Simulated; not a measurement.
CHCl, SMILES `[CH]Cl` (charge 0, multiplicity 3). This is the triplet state; the ground state of CHCl is a singlet.

Z-matrix (Å, degrees):
```
C
H 1 1.0833
Cl 1 1.6460 2 127.33
```
Charge 0, spin multiplicity 3.

**Question.** Give the CASSCF energy, the corrected energy and the weight of the reference for frozen-core fic-MRCISD+Q@CASSCF(2e,2o)/cc-pVTZ // PBE0-D3(BJ)/def2-TZVP.

**Answer.** 
- CASSCF energy = -497.8710 Ha
- corrected energy = -498.2122 Ha
- weight of the reference = 0.900
